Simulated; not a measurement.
Task: Successive ionisation energies (eV) of one element, from differences of total energies of ions in their ground configurations, starting at charge 44: 2172.5, 2248.3, 2324.9, 2688.4, 2759.0, 2829.9, 2901.1, 2972.6, 3063.0, 3136.6, 3210.6, 3284.9, 3359.3, 3645.0, 3715.2, 3784.6, 3874.5, 3945.9, 4016.5, 4202.5, 4279.5, 7633.9. Calculated with a radial shooting solver on a logarithmic mesh with Libxc functionals: non-relativistic Kohn-Sham, PBE, spin-polarised, spherical densities, point nucleus; open shells are filled with parallel spins first (spin-orbit coupling, left out, can overturn this in heavy ions); relativity is left out, which matters for an element this heavy. Which element is it?

Result: Neptunium (Z = 93). The first species listed is Np44+ in [Kr] 4d10 4f3, the last Np65+ in [Ar] 3d10.

Run times: 23 timed runs behind this needed 0.11 to 0.18 s of wall time each (median 0.15 s), on one thread (processor not recorded).
